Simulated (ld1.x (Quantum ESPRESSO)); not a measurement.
## Cutoff test, berkelium (Bk), TM

berkelium, norm-conserving Troullier–Martins (Kleinman–Bylander form), made with ld1.x (Quantum ESPRESSO) 7.5 (PBE, scalar-relativistic). Core [Xe] 4f14 5d10, reference 5f8 6s2 6p6 6d1 7s2 7p0. Waves: 6s (bound): rc 1.45 bohr; 6p (bound): rc 1.50 bohr; 6d (bound): rc 3.00 bohr; 5f (bound): rc 1.25 bohr. Local part: all-electron potential smoothed inside 2.10 bohr (lloc = -1). Core correction: a·sin(br)/r model core, default radius (core density twice the valence density).

Occupied shells without a wave of their own: 7s. They enter only through the test configuration that unscreens the potential, and ld1.x also counts them in the model core charge.

The pseudo-atom Hamiltonian at the reference potential is diagonalised in spherical Bessel functions j_l(qr) that vanish at 20 bohr, with q² up to the cutoff. All-electron valence levels (Ry): 6s -4.2689, 7s -0.3386, 6p -1.9506, 7p -0.0814, 6d -0.1403, 5f -0.5567.

Task: How do the lowest levels (Ry) of each channel move with the cutoff, and are there ghosts?

Result:

```
cutoff (Ry)     s #1     s #2     p #1     p #2    p #3     d #1    d #2     f #1  Σ f·Δε (mRy)
          8  -3.1991  -0.1991  -1.8263  -0.0738  0.0518  -0.1258  0.0523   0.0957        8366.9
         12  -3.7226  -0.2517  -1.8371  -0.0751  0.0513  -0.1392  0.0512   0.0957        7136.6
         21  -4.1778  -0.3101  -1.9089  -0.0787  0.0500  -0.1403  0.0511   0.0957        5677.2
         30  -4.2233  -0.3180  -1.9441  -0.0809  0.0493  -0.1403  0.0511   0.0957        5359.2
         45  -4.2392  -0.3196  -1.9467  -0.0810  0.0492  -0.1403  0.0511   0.0956        5308.2
         55  -4.2591  -0.3220  -1.9487  -0.0812  0.0491  -0.1403  0.0511   0.0954        5249.7
         70  -4.2667  -0.3229  -1.9503  -0.0813  0.0491  -0.1403  0.0511  -0.0551        4019.8
        100  -4.2678  -0.3230  -1.9505  -0.0813  0.0491  -0.1403  0.0511  -0.4832         591.0
        120  -4.2688  -0.3231  -1.9506  -0.0813  0.0491  -0.1403  0.0511  -0.5408         127.2
        180  -4.2690  -0.3231  -1.9506  -0.0813  0.0491  -0.1403  0.0511  -0.5566           0.9
        230  -4.2690  -0.3231  -1.9506  -0.0813  0.0491  -0.1403  0.0511  -0.5566           0.4
        400  -4.2690  -0.3231  -1.9506  -0.0813  0.0491  -0.1403  0.0511  -0.5567           0.0
```

Result: no extra level below or beside the all-electron valence levels (s, p, d, f tested); 10 mRy is reached at 160 Ry and 1 mRy at 180 Ry.

ld1.x takes every shell without a wave as core, so the model core holds the 7s electrons as well and exchange and correlation see them twice. This cancels in the reference configuration, but the file is broken for other ones, and its errors say nothing about a proper core correction.

The calculation behind this took 3.5 s of wall time on one thread (processor not recorded).
